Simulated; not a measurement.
The numbers below are computed, except where a source is named.
Species: Po+. Configuration: [Hg] 6p2.75 6d0.25 (fractional occupations, a model configuration).

Code: a radial shooting solver on a logarithmic mesh with Libxc functionals. Model: scalar-relativistic Kohn-Sham, r2SCAN, spin-unpolarised, spherical densities, finite nucleus; meta-GGA in the generalised Kohn-Sham scheme; Fermi nuclear charge, rms radius 5.5628 fm.

Energy parts (Ry):
part                        energy
total                  -44375.2571
kinetic                 50478.1728
electron-nucleus      -110966.1705
Hartree                 16918.8208
exchange-correlation     -806.0803

Orbitals (lengths in bohr, moments of r in powers of bohr):
orbital  occ.  eigenvalue (Ry)      <r>
1s          2        -6859.844  0.01554
2s          2        -1241.019  0.06538
2p          6        -1058.812  0.05968
3s          2        -302.6578   0.1686
3p          6        -250.5687   0.1710
3d         10        -198.8730   0.1552
4s          2        -71.48238   0.3700
4p          6        -54.34846   0.3950
4d         10        -34.89263   0.4141
4f         14        -13.57559   0.4291
5s          2        -13.57140   0.8120
5p          6         -8.70166   0.9220
5d         10         -3.21025    1.171
6s          2         -1.93317    2.020
6p       2.75         -1.01300    2.590
7s          0         -0.37273    5.485
6d       0.25         -0.25403    5.224
7p          0         -0.23452    7.383

The highest occupied level is 6d at -3.456 eV. The configuration is held as typed, so some empty levels lie below it. The electron density at the nucleus is 3.486e+06 e/bohr^3 (large components only). The density falls to 0.001 e/bohr^3 at r = 4.40 bohr. Summed over all electrons, <r^2> = 68.08 bohr^2, which gives a Langevin (diamagnetic) susceptibility term of -53.9 x 10^-6 cm^3/mol.

Cost: the run behind this took 0.18 s of wall time on one thread (processor not recorded).
